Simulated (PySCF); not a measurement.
PySCF job for difluoromethyl(methyl)silane (C2H6F2Si), SMILES C[SiH2]C(F)F, B3LYP/def2-TZVP. Geometry optimised at B3LYP-D3(BJ)/def2-SVP. The values are those of a single conformer.

```python
import numpy as np
from pyscf import gto, scf, dft, lo
from pyscf.data import radii
from pyscf.prop.polarizability import rks as pol

mol = gto.M(
    atom='''
    C     0.96192798    1.75618497   -0.00000013
    Si   -0.70614886    0.89886048    0.00000010
    C    -0.37247434   -0.99703769    0.00000005
    F     0.37223245   -1.31633388   -1.10856972
    F     0.37223276   -1.31633388    1.10856961
    H     1.53611204    1.45914023    0.89132561
    H     0.85634892    2.85203223   -0.00000012
    H     1.53611178    1.45914023   -0.89132604
    H    -1.50733048    1.21786032   -1.21630240
    H    -1.50733013    1.21786032    1.21630281
    H    -1.26473685   -1.65095386    0.00000017
    ''',
    basis='def2-TZVP',
    charge=0,
    spin=0,
    symmetry=True,
    max_memory=1600,
    verbose=4,
)
mf = dft.RKS(mol, xc='b3lyp').density_fit(auxbasis='def2-universal-jkfit')
mf.grids.level = 3
mf.conv_tol = 1e-10
mf.max_cycle = 100
mf.kernel()
mf.analyze()

# [left out here: the lines that compute and print the populations, bond orders, multipoles, ESP charges and polarizability]
```

Log of the run:

```
PySCF version 2.14.0

[INPUT] verbose = 4
[INPUT] num. atoms = 11
[INPUT] num. electrons = 50
[INPUT] charge = 0
[INPUT] spin (= nelec alpha-beta = 2S) = 0
[INPUT] symmetry True subgroup None
[INPUT] Mole.unit = angstrom
[INPUT] Symbol           X                Y                Z      unit          X                Y                Z       unit  Magmom
[INPUT]  1 C      0.961927980000   1.756184970000  -0.000000130000 AA    1.817780433756   3.318708617378  -0.000000245664 Bohr   0.0
[INPUT]  2 Si    -0.706148860000   0.898860480000   0.000000100000 AA   -1.334427948574   1.698600131395   0.000000188973 Bohr   0.0
[INPUT]  3 C     -0.372474340000  -0.997037690000   0.000000050000 AA   -0.703874491028  -1.884128169969   0.000000094486 Bohr   0.0
[INPUT]  4 F      0.372232450000  -1.316333880000  -1.108569720000 AA    0.703417385176  -2.487510521686  -2.094893160786 Bohr   0.0
[INPUT]  5 F      0.372232760000  -1.316333880000   1.108569610000 AA    0.703417970991  -2.487510521686   2.094892952916 Bohr   0.0
[INPUT]  6 H      1.536112040000   1.459140230000   0.891325610000 AA    2.902831052247   2.757375412035   1.684361290711 Bohr   0.0
[INPUT]  7 H      0.856348920000   2.852032230000  -0.000000120000 AA    1.618264925867   5.389559813133  -0.000000226767 Bohr   0.0
[INPUT]  8 H      1.536111780000   1.459140230000  -0.891326040000 AA    2.902830560918   2.757375412035  -1.684362103293 Bohr   0.0
[INPUT]  9 H     -1.507330480000   1.217860320000  -1.216302400000 AA   -2.848441786409   2.301422462775  -2.298478420651 Bohr   0.0
[INPUT] 10 H     -1.507330130000   1.217860320000   1.216302810000 AA   -2.848441125005   2.301422462775   2.298479195439 Bohr   0.0
[INPUT] 11 H     -1.264736850000  -1.650953860000   0.000000170000 AA   -2.390006266145  -3.119850639694   0.000000321253 Bohr   0.0

nuclear repulsion = 242.828996576812
point group symmetry = Cs
symmetry origin: [-1.13383571e-09  1.13383568e-09 -1.51178088e-09]
[...]
MO #155 (A" #59), energy= 3.74868604200806 occ= 0
MO #156 (A" #60), energy= 3.77129487836074 occ= 0
MO #157 (A' #97), energy= 3.78170494190031 occ= 0
MO #158 (A" #61), energy= 3.81801104286331 occ= 0
MO #159 (A' #98), energy= 4.00218956184786 occ= 0
MO #160 (A' #99), energy= 4.20616063983803 occ= 0
MO #161 (A" #62), energy= 4.20771801636596 occ= 0
MO #162 (A' #100), energy= 4.22442804484603 occ= 0
MO #163 (A' #101), energy= 4.35229742183677 occ= 0
MO #164 (A' #102), energy= 5.04489740770142 occ= 0
MO #165 (A" #63), energy= 5.18250595487499 occ= 0
MO #166 (A" #64), energy= 6.16089905022262 occ= 0
MO #167 (A' #103), energy= 6.32073462761328 occ= 0
MO #168 (A' #104), energy= 6.46955610713042 occ= 0
MO #169 (A" #65), energy= 6.8535818054927 occ= 0
MO #170 (A" #66), energy= 6.85697672711891 occ= 0
MO #171 (A' #105), energy= 6.85902033309866 occ= 0
MO #172 (A" #67), energy= 6.86401209804514 occ= 0
MO #173 (A' #106), energy= 6.86449552313839 occ= 0
MO #174 (A" #68), energy= 6.88246714547429 occ= 0
MO #175 (A' #107), energy= 6.93284541772809 occ= 0
MO #176 (A' #108), energy= 7.00692073714031 occ= 0
MO #177 (A' #109), energy= 7.05708380065929 occ= 0
MO #178 (A' #110), energy= 7.1840479756412 occ= 0
MO #179 (A" #69), energy= 7.19777563507475 occ= 0
MO #180 (A" #70), energy= 7.23129242924058 occ= 0
MO #181 (A' #111), energy= 7.32027339143966 occ= 0
MO #182 (A" #71), energy= 7.45417229542854 occ= 0
MO #183 (A" #72), energy= 8.27439296799949 occ= 0
MO #184 (A" #73), energy= 8.33425019603803 occ= 0
MO #185 (A' #112), energy= 8.35139803226138 occ= 0
MO #186 (A' #113), energy= 8.38947805085545 occ= 0
MO #187 (A" #74), energy= 8.67516590937657 occ= 0
MO #188 (A' #114), energy= 8.74562975327498 occ= 0
MO #189 (A" #75), energy= 8.77457366606579 occ= 0
MO #190 (A' #115), energy= 8.88832510433012 occ= 0
MO #191 (A' #116), energy= 8.94314012090447 occ= 0
MO #192 (A" #76), energy= 9.00532546140675 occ= 0
MO #193 (A' #117), energy= 11.3735763472799 occ= 0
MO #194 (A' #118), energy= 22.1303307320451 occ= 0
MO #195 (A' #119), energy= 22.2380309903017 occ= 0
MO #196 (A" #77), energy= 56.9957958126417 occ= 0
MO #197 (A' #120), energy= 57.1665175859312 occ= 0
 ** Mulliken pop on meta-lowdin orthogonal AOs  **
 ** Mulliken pop  **
pop of  0 C 1s            1.99988
pop of  0 C 2s            1.07638
pop of  0 C 3s            0.00158
pop of  0 C 4s            0.00232
pop of  0 C 5s            0.00016
pop of  0 C 2px           1.19712
pop of  0 C 2py           1.14775
pop of  0 C 2pz           1.13959
pop of  0 C 3px           0.00148
pop of  0 C 3py           0.00235
pop of  0 C 3pz           0.00161
pop of  0 C 4px           0.00022
pop of  0 C 4py           0.00060
pop of  0 C 4pz           0.00025
pop of  0 C 3dxy          0.00098
pop of  0 C 3dyz          0.00084
pop of  0 C 3dz^2         0.00131
pop of  0 C 3dxz          0.00043
pop of  0 C 3dx2-y2       0.00074
pop of  0 C 4dxy          0.00017
pop of  0 C 4dyz          0.00007
pop of  0 C 4dz^2         0.00009
pop of  0 C 4dxz          0.00055
pop of  0 C 4dx2-y2       0.00043
pop of  0 C 4f-3          0.00085
pop of  0 C 4f-2          0.00004
pop of  0 C 4f-1          0.00039
pop of  0 C 4f+0          0.00001
pop of  0 C 4f+1          0.00114
pop of  0 C 4f+2          0.00002
pop of  0 C 4f+3          0.00003
pop of  1 Si 1s           1.99999
pop of  1 Si 2s           1.99964
pop of  1 Si 3s           1.04794
pop of  1 Si 4s           0.00397
pop of  1 Si 5s           0.00027
pop of  1 Si 2px          1.99985
pop of  1 Si 2py          1.99984
pop of  1 Si 2pz          1.99984
pop of  1 Si 3px          0.73918
pop of  1 Si 3py          0.65740
pop of  1 Si 3pz          0.82923
pop of  1 Si 4px          0.00819
pop of  1 Si 4py          0.00859
pop of  1 Si 4pz          0.00918
pop of  1 Si 5px          0.00103
pop of  1 Si 5py          0.00127
pop of  1 Si 5pz          0.00056
pop of  1 Si 6px          0.00011
pop of  1 Si 6py          0.00009
pop of  1 Si 6pz          0.00007
pop of  1 Si 3dxy         0.00293
pop of  1 Si 3dyz         0.00186
pop of  1 Si 3dz^2        0.00696
pop of  1 Si 3dxz         0.00858
pop of  1 Si 3dx2-y2      0.00634
pop of  1 Si 4dxy         0.00175
pop of  1 Si 4dyz         0.00109
pop of  1 Si 4dz^2        0.00131
pop of  1 Si 4dxz         0.00288
pop of  1 Si 4dx2-y2      0.00204
pop of  1 Si 4f-3         0.00077
pop of  1 Si 4f-2         0.00027
pop of  1 Si 4f-1         0.00039
pop of  1 Si 4f+0         0.00017
pop of  1 Si 4f+1         0.00122
pop of  1 Si 4f+2         0.00012
pop of  1 Si 4f+3         0.00015
pop of  2 C 1s            1.99990
pop of  2 C 2s            1.03127
pop of  2 C 3s            0.00611
pop of  2 C 4s            0.00150
pop of  2 C 5s            0.00021
pop of  2 C 2px           0.86645
pop of  2 C 2py           1.19763
pop of  2 C 2pz           0.60283
pop of  2 C 3px           0.00798
pop of  2 C 3py           0.00548
pop of  2 C 3pz           0.01151
pop of  2 C 4px           0.00070
pop of  2 C 4py           0.00123
pop of  2 C 4pz           0.00052
pop of  2 C 3dxy          0.00289
pop of  2 C 3dyz          0.00366
pop of  2 C 3dz^2         0.00621
pop of  2 C 3dxz          0.00375
pop of  2 C 3dx2-y2       0.00439
pop of  2 C 4dxy          0.00042
pop of  2 C 4dyz          0.00035
pop of  2 C 4dz^2         0.00027
pop of  2 C 4dxz          0.00027
pop of  2 C 4dx2-y2       0.00034
pop of  2 C 4f-3          0.00076
pop of  2 C 4f-2          0.00017
pop of  2 C 4f-1          0.00022
pop of  2 C 4f+0          0.00034
pop of  2 C 4f+1          0.00090
pop of  2 C 4f+2          0.00012
pop of  2 C 4f+3          0.00016
pop of  3 F 1s            1.99996
pop of  3 F 2s            1.84569
pop of  3 F 3s            0.00439
pop of  3 F 4s            0.00062
pop of  3 F 5s            0.00003
pop of  3 F 2px           1.81936
pop of  3 F 2py           1.93826
pop of  3 F 2pz           1.68217
pop of  3 F 3px           0.00241
pop of  3 F 3py           0.00381
pop of  3 F 3pz           0.00189
pop of  3 F 4px           0.00014
pop of  3 F 4py           0.00013
pop of  3 F 4pz           0.00022
pop of  3 F 3dxy          0.00060
pop of  3 F 3dyz          0.00104
pop of  3 F 3dz^2         0.00178
pop of  3 F 3dxz          0.00251
pop of  3 F 3dx2-y2       0.00055
pop of  3 F 4dxy          0.00006
pop of  3 F 4dyz          0.00011
pop of  3 F 4dz^2         0.00019
pop of  3 F 4dxz          0.00027
pop of  3 F 4dx2-y2       0.00005
pop of  3 F 4f-3          0.00001
pop of  3 F 4f-2          0.00005
pop of  3 F 4f-1          0.00004
pop of  3 F 4f+0          0.00005
pop of  3 F 4f+1          0.00012
pop of  3 F 4f+2          0.00005
pop of  3 F 4f+3          0.00001
pop of  4 F 1s            1.99996
pop of  4 F 2s            1.84569
pop of  4 F 3s            0.00439
pop of  4 F 4s            0.00062
pop of  4 F 5s            0.00003
pop of  4 F 2px           1.81936
pop of  4 F 2py           1.93826
pop of  4 F 2pz           1.68217
pop of  4 F 3px           0.00241
pop of  4 F 3py           0.00381
pop of  4 F 3pz           0.00189
pop of  4 F 4px           0.00014
pop of  4 F 4py           0.00013
pop of  4 F 4pz           0.00022
pop of  4 F 3dxy          0.00060
pop of  4 F 3dyz          0.00104
pop of  4 F 3dz^2         0.00178
pop of  4 F 3dxz          0.00251
pop of  4 F 3dx2-y2       0.00055
pop of  4 F 4dxy          0.00006
pop of  4 F 4dyz          0.00011
pop of  4 F 4dz^2         0.00019
pop of  4 F 4dxz          0.00027
pop of  4 F 4dx2-y2       0.00005
pop of  4 F 4f-3          0.00001
pop of  4 F 4f-2          0.00005
pop of  4 F 4f-1          0.00004
pop of  4 F 4f+0          0.00005
pop of  4 F 4f+1          0.00012
pop of  4 F 4f+2          0.00005
pop of  4 F 4f+3          0.00001
pop of  5 H 1s            0.85961
pop of  5 H 2s            0.00424
pop of  5 H 3s            0.00249
pop of  5 H 2px           0.00027
pop of  5 H 2py           0.00007
pop of  5 H 2pz           0.00038
pop of  6 H 1s            0.86413
pop of  6 H 2s            0.00373
pop of  6 H 3s            0.00235
pop of  6 H 2px           0.00009
pop of  6 H 2py           0.00062
pop of  6 H 2pz           0.00001
pop of  7 H 1s            0.85961
pop of  7 H 2s            0.00424
pop of  7 H 3s            0.00249
pop of  7 H 2px           0.00027
pop of  7 H 2py           0.00007
pop of  7 H 2pz           0.00038
pop of  8 H 1s            1.09724
pop of  8 H 2s            0.00313
pop of  8 H 3s            0.00060
pop of  8 H 2px           0.00108
pop of  8 H 2py           0.00021
pop of  8 H 2pz           0.00266
pop of  9 H 1s            1.09724
pop of  9 H 2s            0.00313
pop of  9 H 3s            0.00060
pop of  9 H 2px           0.00108
pop of  9 H 2py           0.00021
pop of  9 H 2pz           0.00266
pop of  10 H 1s           0.87809
pop of  10 H 2s           0.00598
pop of  10 H 3s           0.00322
pop of  10 H 2px          0.00070
pop of  10 H 2py          0.00058
pop of  10 H 2pz          0.00041
 [note: PySCF takes these on meta-Lowdin orbitals]
 ** Mulliken atomic charges  **
charge of    0C =     -0.57938
charge of    1Si =      0.65495
charge of    2C =      0.24148
charge of    3F =     -0.30659
charge of    4F =     -0.30659
charge of    5H =      0.13294
charge of    6H =      0.12907
charge of    7H =      0.13294
charge of    8H =     -0.10492
charge of    9H =     -0.10492
charge of   10H =      0.11102
Dipole moment(X, Y, Z, Debye): -0.95755,  1.30936,  0.00000
Mulliken charges [-0.4731  0.2972  0.2448 -0.2247 -0.2247  0.1382  0.129   0.1382 -0.0497
 -0.0497  0.0743] spin [0. 0. 0. 0. 0. 0. 0. 0. 0. 0. 0.]
lowdin charges [-0.4561  0.3239 -0.5409  0.1137  0.1137  0.1338  0.1296  0.1338 -0.0319
 -0.0319  0.1122] spin [0. 0. 0. 0. 0. 0. 0. 0. 0. 0. 0.]
meta_lowdin charges [-0.5794  0.655   0.2415 -0.3066 -0.3066  0.1329  0.1291  0.1329 -0.1049
 -0.1049  0.111 ] spin [0. 0. 0. 0. 0. 0. 0. 0. 0. 0. 0.]
IAO charges [-0.7149  0.8085  0.1892 -0.3165 -0.3165  0.1617  0.1573  0.1617 -0.1352
 -0.1352  0.1399] spin [0. 0. 0. 0. 0. 0. 0. 0. 0. 0. 0.]
bond order C1-Si2: Mayer 1.001, Wiberg (Lowdin) 1.242
bond order Si2-C3: Mayer 0.923, Wiberg (Lowdin) 1.050
bond order Si2-F4: Mayer 0.023, Wiberg (Lowdin) 0.118
bond order C3-F4: Mayer 1.005, Wiberg (Lowdin) 1.698
bond order Si2-F5: Mayer 0.023, Wiberg (Lowdin) 0.118
bond order C3-F5: Mayer 1.005, Wiberg (Lowdin) 1.698
bond order C1-H6: Mayer 0.948, Wiberg (Lowdin) 0.900
bond order C1-H7: Mayer 0.951, Wiberg (Lowdin) 0.904
bond order C1-H8: Mayer 0.948, Wiberg (Lowdin) 0.900
bond order Si2-H9: Mayer 0.944, Wiberg (Lowdin) 0.919
bond order Si2-H10: Mayer 0.944, Wiberg (Lowdin) 0.919
bond order C3-H11: Mayer 0.951, Wiberg (Lowdin) 0.897
dipole / D [-0.9575  1.3094  0.    ] traceless quadrupole (Buckingham) / D A [[ 1.4528  4.5262 -0.    ]
 [ 4.5262  1.529  -0.    ]
 [-0.     -0.     -2.9818]]
ESP charges [-0.5612  0.4747  0.0562 -0.1691 -0.1691  0.1619  0.1545  0.1619 -0.1132
 -0.1132  0.1168]
Isotropic polarizability 52.5887585674
Polarizability anisotropy 5.0532673384
 [note: in bohr^3, from the diagonal elements only (xx 53.91, yy 54.61, zz 49.24); xy = 2.16 is left out, so this value depends on the axes and the rotation-invariant anisotropy is larger]
```

Self-consistency was reached.

Cost: around 50 core-seconds (rough).
